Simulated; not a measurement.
Computed with an electronic-structure code on PBE0-D4/def2-TZVP structures; ΔE is electronic, products minus reactants. CBS: MP2 limit from def2 TZ/QZ plus the TZ coupled-cluster correction, frozen cores. This one scheme is used for every species. Functionals use def2-TZVPP. For Br outer-core shells are correlated without core-valence functions, which leaves a few kJ/mol of doubt a bond. Scalar relativity is left out up to krypton. Each species was taken in one conformer, which may not be the lowest.

Reaction (cleavage of the B–Si bond): `O[SiH2]B(F)Br` + `C=N` → `C=NB(F)Br` + `O[SiH3]`

(1) Is it downhill or uphill in electronic energy at CCSD(T)/CBS, and by how much? (Best estimate.)

(2) What do these levels give: PBE-D4, BLYP-D4, PBE0-D4, B2PLYP, MP2/def2-SVP, SCS-MP2/def2-TZVPP? (An estimate is asked.)

Largest T1 diagnostic among the species: 0.012.

## Answers

(1) The program gave: Downhill: ΔE = -90.0 kJ/mol.

(2) The program gave: PBE-D4 -89.4, BLYP-D4 -97.5, PBE0-D4 -92.6, B2PLYP -100.5, MP2/def2-SVP -115.8, SCS-MP2/def2-TZVPP -99.3 kJ/mol.

At CCSD(T), def2-SVP lies −16.9 kJ/mol from the extrapolated value and def2-TZVPP −1.0 kJ/mol. From BLYP to BHLYP (50 % exact exchange), in def2-TZVPP and without D4, ΔE moves by −5.8 kJ/mol. Leaving LDA and LC-ωPBE aside and taking each functional with its dispersion term where it has one, the values, not all of them listed here, spread over 15.0 kJ/mol, from CAM-B3LYP-D4 to revPBE-D4. LDA lies −11.2 kJ/mol from PBE without D4.

Wall-clock times of runs on species here (5 to 8 atoms): BLYP-D4/def2-TZVPP single point (4 runs), 0.9 to 1.9 s each; PBE-D4/def2-TZVPP single point (4 runs), 1.1 to 2.4 s each; CCSD(T)/def2-SVP single point (4 runs), 0.4 to 6.5 s each; PBE0-D4/def2-TZVP vibrational analysis (4 runs), 11 s to 2.2 min each. They ran on 2 to 4 threads of Arm Neoverse V1 (where recorded). Some hosts were shared, so the times are rough. The program was a development build.
